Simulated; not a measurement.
Cl₄Ti (SMILES [Cl][Ti]([Cl])([Cl])[Cl]), singlet, at a GFN2-xTB geometry (such geometries of metal compounds can be far from the true shape); the program with PBE/6-31G.

A correct input:

Here is a job for the program.
Input:
```yaml
crystal:
  periodic: [false, false, false]
  atoms:
    - {symbol: Ti, position_ang: [-0.00000000, -0.00000000, -0.00000000]}
    - {symbol: Cl, position_ang: [1.68598647, -0.53254751, -1.15362652]}
    - {symbol: Cl, position_ang: [0.61270013, 0.47649048, 1.96330506]}
    - {symbol: Cl, position_ang: [-0.94593491, 1.67582411, -0.86823504]}
    - {symbol: Cl, position_ang: [-1.35275169, -1.61976707, 0.05855650]}
basis:
  gaussian:
    orbitals: 6-31G
hamiltonian:
  xc: pbe
```

It converges to -2689.39399 Eh.

Edit:
Input:
```diff
   gaussian:
-    orbitals: 6-31G
+    orbital: 6-31G
 hamiltonian:
```

Question: What happens when this is run?

Answer: A key is misspelt. The program stops before any SCF cycle: `Error: YAML parse error: error: line 11 column 5: unknown field 'orbital', expected one of orbitals, fitting, final_grid, nuclear_model, ghost_atoms, point_charges, symmetry_tolerance_ang, pivot_positions_ang, initial_orbitals, maximum_overlap, occupation`.

Edit:
```diff
   xc: pbe
+magnetization: {spin_polarized: true, initial_magnetization: 2}
```

Question: Predict the outcome of the edited job.

Answer: 2 unpaired electrons were typed, another state of the same parity. The run ends without an error, but with the wrong result: -2689.23902 Eh against -2689.39399 Eh for the correct input (97.2 kcal/mol). Signs: <S^2> 2.00 in place of 0.00.

Edit:
```diff
   xc: pbe
+accuracy: tight
```

Question: What does the program do after this edit?

Answer: accuracy has a value that isn't offered. The program stops before any SCF cycle: `Error: YAML parse error: error: line 14 column 1: unknown variant 'tight', expected one of low, medium, high`.

Edit:
Input:
```diff
 hamiltonian:
-  xc: pbe
+  xc: pbbe
```

Question: What happens when this is run?

Answer: The functional is misspelt as pbbe. The program stops before any SCF cycle: `Error: YAML parse error: error: line 13 column 7: hamiltonian.xc: unknown variant 'pbbe', expected one of 'lda', 'lda-pw', 'pw92', 'pbe', 'pbesol', 'rpbe', 'revpbe', 'blyp', 'pbe0', 'revpbe0', 'b3lyp', 'b3lyp5', 'hse06', 'wpbeh', 'hiss', 'lc_wpbe', 'cam_b3lyp'`.
